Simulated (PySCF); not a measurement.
## Shifts of the heteroatoms

Mapped SMILES: `[NH2:1][CH2:2][C:3]1=[CH:4][SiH2:5][C:6]1([SiH3:7])[SiH3:8]` (H(Xn): hydrogen on atom n).

All values are calculated (PySCF): coordinates at the GFN2-xTB level, shieldings: GIAO PBE0/pcSseg-1. One conformer, equivalent nuclei averaged, isolated molecule, no relativistic terms.

Task: Where does 29Si resonate?

Result: 
```tsv
atoms	environment	σ (ppm)	δ (ppm)
Si5	silicon bonded to 2 C, 2 H, in a 4-membered ring	390.4	-40.9
Si7/Si8	silicon bonded to C, 3 H	414.2	-60.5
```

Shieldings were converted by a linear fit to measured shifts: 29Si (scatter 8.9 ppm rms, 25.8 ppm with the 6 outliers that the fit left out vs TMS, solution or neat liquid). Occasional misses reach two or three times the rms, and more in compound classes unlike the fitted ones.

On a 400 MHz spectrometer 29Si resonates near 79.5 MHz, so 1 ppm is 79.5 Hz.

Task: Predict the 15N NMR data.

Result: 
```csv
atoms,environment,σ (ppm),δ (ppm)
N1,amine nitrogen,213.9,-345.2
```

Shieldings were converted by a linear fit to measured shifts: 15N (scatter 6.3 ppm rms vs CH3NO2, solution or neat liquid). A few per cent of atoms miss by over 2 rms, more outside the fitted compound classes.

On a 600 MHz spectrometer 15N resonates near 60.8 MHz, so 1 ppm is 60.8 Hz.

Cost: the PBE0/pcSseg-1 NMR shielding run behind this (21 atoms in its input) took 61 s (wall time) on one thread of Arm Neoverse V1, with a peak memory of 1 GiB. The host was shared with other jobs.
